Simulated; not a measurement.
Reactions of `[SiH3][SiH2][NH][GeH3]`.

Computed with an electronic-structure code on PBE0-D4/def2-TZVP structures; ΔE is electronic, products minus reactants. CBS: MP2 limit from def2 TZ/QZ plus the TZ coupled-cluster correction, frozen cores. This one scheme is used for every species, atoms too. No spin–orbit coupling; open shells (•) take unrestricted orbitals. Spin–orbit coupling would lower the free atoms: a little for Si; clearly for Ge. def2 core potentials past Kr. For Ge, In outer-core shells are correlated without core-valence functions, so the limit isn't a true one: a few kJ/mol of doubt a bond, and 10 to 20 or more in all where bonds break to atoms. Scalar relativity is left out up to krypton. One conformer a species, not always the lowest.

Question: Order these by ΔE at CCSD(T)/CBS, lowest first. (An estimate is asked.)
A. `[SiH3][SiH2][NH][GeH3]` → Ge• + 9 H• + N• + 2 Si•
B. `[SiH3][SiH2][NH][GeH3]` + `O[SiH2]S` → `[SiH3][SiH2]O[SiH2]S` + `[NH2][GeH3]`
C. `[SiH3][SiH2][NH][GeH3]` + `[CH3][In]([OH])[F]` → `[CH3][In]([F])[O][SiH3]` + `[SiH3][NH][GeH3]`
D. `[SiH3][SiH2][NH][GeH3]` + `CBO` → `CBO[SiH2][SiH3]` + `[NH2][GeH3]`

Answer: C (-109.1 kJ/mol), B (-44.9 kJ/mol), D (-20.0 kJ/mol), A (+3833.8 kJ/mol).

Largest T1 diagnostic: 0.016, for `[CH3][In]([OH])[F]`.

Wall times of runs on species here: PBE0-D4/def2-TZVP vibrational analysis (8 runs), 38 s to 4.1 min each. They ran on 2 to 4 threads of various AMD EPYC and Arm Neoverse processors (where recorded), plus one NVIDIA H100 GPU for one of the runs. Some shared hosts and GPUs; development build.
